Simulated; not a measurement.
A set of 12 reactions (hydrogenolysis), with CCSD(T)/CBS values in kJ/mol:

```csv
reaction,ΔE
`F[SiH2]C(F)Cl` + H₂ → `FC[SiH2]F` + HCl,-76.5
`CC(C)C#N` + H₂ → `CCC#N` + CH₄,-62.7
`IC1CB[SiH2]1` + H₂ → `B1CC[SiH2]1` + HI,-46.1
`[OH][Ge]([F])([Cl])[Cl]` + H₂ → `[OH][GeH]([Cl])[Cl]` + H–F,32.6
`C/C=C(\F)OC` + H₂ → `C/C=C\F` + CH₃OH,-58.8
`[CH3][AlH][CH2][SiH2]F` + H₂ → `F[SiH2][CH2][AlH2]` + CH₄,-21.7
`C[Se]B(F)F` + H₂ → `C[Se]BF` + H–F,116.6
`OC(F)([SiH3])[SeH]` + H₂ → `OC(F)[SeH]` + SiH₄,-49.8
`N#C[SiH2]P` + H₂ → PH₃ + `N#C[SiH3]`,1.1
`C[SiH2][O][GeH3]` + H₂ → `[SiH3][O][GeH3]` + CH₄,-18.0
`CC[SiH](F)[AlH2]` + H₂ → `CC[SiH2]F` + `[AlH3]`,-30.0
`BB(O)N=C` + H₂ → `BBO` + `C=N`,48.1
```

Computed with an electronic-structure code on PBE0-D4/def2-TZVP structures; ΔE is electronic, products minus reactants. CCSD(T)/CBS is the MP2 limit (def2-TZVPP, def2-QZVPP) plus CCSD(T) − MP2 in def2-TZVPP, frozen cores. This one scheme is used for every species. Double bonds are as drawn, so ΔE can hold a change between cis and trans. DFT in def2-TZVPP. B3LYP here is the variant with VWN-RPA as its local correlation; programs differ in this. def2 core potentials past Kr. For Ge, I, Se outer-core shells are correlated without core-valence functions, which leaves a few kJ/mol of doubt a bond. Scalar relativity is left out up to krypton. One conformer a species, not always the lowest.

Task: Give the mean, mean absolute and largest difference (level minus CCSD(T)/CBS, kJ/mol) for: PBE-D4, r2SCAN-D4, B3LYP-D4, ωB97M-V, B2PLYP, PBE, r2SCAN, PBE0, MP2/def2-TZVPP, CCSD/def2-TZVPP, CCSD(T)/def2-TZVPP, MP2/def2-QZVPP, MP2/CBS(def2), CCSD/CBS(def2). (Estimate.)

Result: the program gave:
```
             level  mean  mean absolute  largest
            PBE-D4   6.1            6.8     16.9
         r2SCAN-D4   5.6            7.3     14.3
          B3LYP-D4   0.7            4.7      8.5
           ωB97M-V  -0.2            4.4    -11.7
            B2PLYP  -4.0            6.4    -11.3
               PBE   0.8            5.4     12.2
            r2SCAN   4.2            6.8     13.9
              PBE0  -3.9            5.3    -17.0
    MP2/def2-TZVPP   2.9            3.8      7.0
   CCSD/def2-TZVPP  -6.7            7.4    -15.4
CCSD(T)/def2-TZVPP  -1.8            3.7     -7.4
    MP2/def2-QZVPP   3.9            4.5      9.8
     MP2/CBS(def2)   4.6            5.0     12.8
    CCSD/CBS(def2)  -4.9            4.9     -8.0
```

The largest T1 diagnostic in the set is 0.014, for `N#C[SiH2]P` (customary mark 0.02).

CCSD(T)/CBS is a level of theory with its own doubt, and the functionals carry their triple-zeta basis error, so these figures describe this set and don't rank the functionals.

Wall times of runs on species here (2 to 13 atoms): PBE-D4/def2-TZVPP single point (34 runs), 0.1 to 9 s each on 2 to 4 threads; B3LYP-D4/def2-TZVPP single point (34 runs), 0.1 to 18 s each on 2 to 4 threads; B97M-V/def2-TZVPP single point (30 runs), 0.15 to 29 s each on 2 to 4 threads; wB97M-V/def2-TZVPP single point (34 runs), 0.15 to 36 s each on 2 to 4 threads; MP2/def2-QZVPP single point (22 runs), 6 to 69 s each on 2 to 4 threads; PBE0-D4/def2-TZVP vibrational analysis (30 runs), 0.15 s to 7 min each on 2 to 4 threads, plus one NVIDIA H100 GPU for one of the runs. They ran on various AMD EPYC, Arm Neoverse and Intel Xeon processors (where recorded). Some hosts and some GPUs were shared, so the times are rough. The program was a development build.
